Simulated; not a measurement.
Consider the substitution at a C–Sn bond: `[CH3][SnH2][SiH2]Cl` + `[OH][SnH3]` → `C[O][SnH3]` + `Cl[SiH2][SnH3]`.

Calculated with an electronic-structure code (gas phase, PBE0-D4/def2-TZVP geometries, no zero-point term in ΔE). CCSD(T)/CBS is the MP2 limit (def2-TZVPP, def2-QZVPP) plus CCSD(T) − MP2 in def2-TZVPP, frozen cores. Functionals use def2-TZVPP. B3LYP here is the variant with VWN-RPA as its local correlation; programs differ in this. def2 core potentials past Kr. For Sn outer-core shells are correlated without core-valence functions, which leaves a few kJ/mol of doubt a bond. Each species was taken in one conformer, which may not be the lowest.

| level | ΔE (eV) |
| --- | --- |
| PBE0 | 0.82 |
| B3LYP | 0.78 |

(1) What does CCSD(T)/CBS give? (Best estimate.)

Largest T1 diagnostic among the species: 0.014.

Answers

(1) Computed: +0.92 eV. The listed levels differ from it by -0.10, -0.14 eV.

In def2-TZVPP, CCSD(T) changes the Hartree–Fock value by +0.16 eV (the triples alone add +0.02 eV) and MP2 changes it by +0.27 eV.

CCSD(T)/CBS has its own doubt, a few kJ/mol and more with outer-core shells, so smaller differences from it don't rank the levels.

Wall times of runs on species here (6 to 11 atoms): PBE0-D4/def2-TZVPP single point (4 runs), 0.8 to 3.8 s each on 2 to 4 threads; CCSD(T)/def2-QZVPP single point, 1.9 min on 4 threads. The processor was Arm Neoverse V1 (where recorded). Some hosts were shared, and the program was a development build.
